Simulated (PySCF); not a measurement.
# Structure and vertical S1–T1 gap

Method used: PySCF 2.14.0, TDA wB97X-D/aug-cc-pVDZ excited states, vertical, gas phase. Geometry: PBE0-D3(BJ)/def2-SVP.

Each molecule in one low-energy conformer.

Scalar relativity is left out, which matters for the atoms heavier than Zn.

Problem. How does the vertical S1–T1 gap change along this series?
- Fc1ccccc1C(F)(F)F (H on C replaced by F)
- FC(F)(F)c1ccccc1Br (H on C replaced by Br)
- Oc1ccccc1C(F)(F)F (H on C replaced by OH)

Solution. 
| molecule | S1 (eV) | S1 from | f(S1) | T1 (eV) | T1 from | S1 − T1 (eV) | S0–T1 spin-orbit coupling (cm⁻¹) | S1–T1 spin-orbit coupling (cm⁻¹) |
| --- | --- | --- | --- | --- | --- | --- | --- | --- |
| Fc1ccccc1C(F)(F)F | 5.42 | HOMO→LUMO | 0.021 | 4.19 | HOMO→LUMO+2 / HOMO−1→LUMO | 1.23 | 1.01 | 0.57 |
| FC(F)(F)c1ccccc1Br | 5.27 | HOMO→LUMO | 0.017 | 4.03 | HOMO→LUMO / HOMO→LUMO+1 | 1.24 | 1.88 | 0.74 |
| Oc1ccccc1C(F)(F)F | 5.20 | HOMO→LUMO+1 | 0.048 | 4.09 | HOMO→LUMO+3 / HOMO→LUMO+1 | 1.11 | 0.67 | 0.28 |

The vertical S1–T1 gap is lowest for Oc1ccccc1C(F)(F)F and highest for FC(F)(F)c1ccccc1Br.

Time and hardware: 3 timed runs behind this (inputs of 15 to 16 atoms) needed 90 s to 1.9 min of wall time each, on one thread of Arm Neoverse V1 or Intel Xeon Platinum 8488C. The hosts were shared with other jobs, which can slow a run.
